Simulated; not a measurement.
No5+, configuration [Rn] 5f11 (the NIST ground configuration). All-electron calculation, scalar-relativistic Kohn-Sham, exchange-only PBE, spin-polarised, spherical densities, point nucleus; open shells are filled with parallel spins first (spin-orbit coupling, left out, can overturn this in heavy ions). Program: a radial shooting solver on a logarithmic mesh with Libxc functionals.

Unscreened Slater integrals over Kohn-Sham orbitals (cm^-1). They are taken over the spin-up orbitals.

integral,value
"F0(5f,5f)",210310
"F2(5f,5f)",106070
"F4(5f,5f)",69948
"F6(5f,5f)",51631
"F0(5f,6p)",159340
"F2(5f,6p)",68155
"G2(5f,6p)",39302
"G4(5f,6p)",30071
"F0(5f,6s)",184330
"G3(5f,6s)",54066
"F0(6p,6p)",138600
"F2(6p,6p)",76330
"F0(6p,6s)",151170
"G1(6p,6s)",92398
"F0(6s,6s)",170090

Derived for the open shells (J is the average intra-shell exchange parameter used in DFT+U). 5f: F4/F2 = 0.659, F6/F2 = 0.487, J = (286 F2 + 195 F4 + 250 F6)/6435 = 8840 cm^-1.

Run time: the run behind this took 0.33 s on one thread (processor not recorded).
